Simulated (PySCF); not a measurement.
Constitutional and geometric isomers with formula C3H8Si. Gas-phase values, no solvent. One relaxed conformer stands for each flexible species; it need not be the lowest. Strings in code marks are SMILES.

The vertical ionisation energy (Delta-SCF) from two functionals at the same geometries (PBE0-D3(BJ)/def2-TZVP), both in PySCF: PBE-D3(BJ)/def2-TZVP and PBE0-D3(BJ)/def2-TZVP. Delta-SCF ions had no search for a lower state. 

| species | PBE0-D3(BJ)/def2-TZVP (eV) |
|---|---|
| `C/C=[SiH]\C` | 7.72 |
| `C[Si](C)=C` | 7.83 |
| `C1[SiH2]CC1` | 9.85 |
| `C/C=C/[SiH3]` | 9.53 |

Problem. What does PBE-D3(BJ)/def2-TZVP give for each?

Solution. 
- `C/C=[SiH]\C`: 7.79
- `C[Si](C)=C`: 7.95
- `C1[SiH2]CC1`: 9.59
- `C/C=C/[SiH3]`: 9.40
Over these rows, drawn at random from the members with no instability flagged (it was tested for open shells, ions and some series alone), PBE minus PBE0-D3(BJ): mean -0.05 eV, from -0.27 eV to +0.12 eV.
